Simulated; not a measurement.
The program was given this input:
Input:
```yaml
crystal:
  periodic: [false, false, false]
  atoms:
    - {symbol: N, position_ang: [0.00090000, -0.00390000, 0.27590000]}
    - {symbol: H, position_ang: [-0.58120000, -0.74240000, -0.10050000]}
    - {symbol: H, position_ang: [-0.35390000, 0.87610000, -0.07850000]}
    - {symbol: H, position_ang: [0.93420000, -0.12990000, -0.09690000]}
basis:
  gaussian:
    orbitals: STO-3G
hamiltonian:
  xc: revpbe
total_charge: -1
magnetization: {spin_polarized: true, initial_magnetization: 1}
```

Q: What number of basis functions does the program with REVPBE/STO-3G give?

A: 8

Q: What total energy does REVPBE/STO-3G give?

A: -55.2202 Eh

Q: What <S^2> does REVPBE/STO-3G give?

A: 0.750

A gas-phase anion may not be bound at this level; its values then depend on the basis.
